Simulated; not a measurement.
The numbers below are computed, except where a source is named.
Fl, 114 electrons, occupied as [Rn] 5f14 6d10 7s2 7p2 (a chosen configuration; the ground configuration is not known). Code: a radial shooting solver on a logarithmic mesh with Libxc functionals. Model: non-relativistic Kohn-Sham, BLYP, spin-polarised, spherical densities, point nucleus; open shells are filled with parallel spins first (spin-orbit coupling, left out, can overturn this in heavy ions); relativity is left out, which matters for an element this heavy.

X-ray form factor f0, the Fourier transform of the density (f0(0) = 114):

sin(theta)/lambda (1/angstrom),f0 (electrons)
0.05,112.210
0.1,107.853
0.15,102.530
0.2,97.052
0.25,91.671
0.3,86.495
0.4,77.093
0.5,69.199
0.6,62.646
0.8,52.220
1,44.176
1.25,36.863
1.5,31.756
2,24.101

Time and hardware: the run behind this needed 0.22 s of wall time on one thread (processor not recorded).
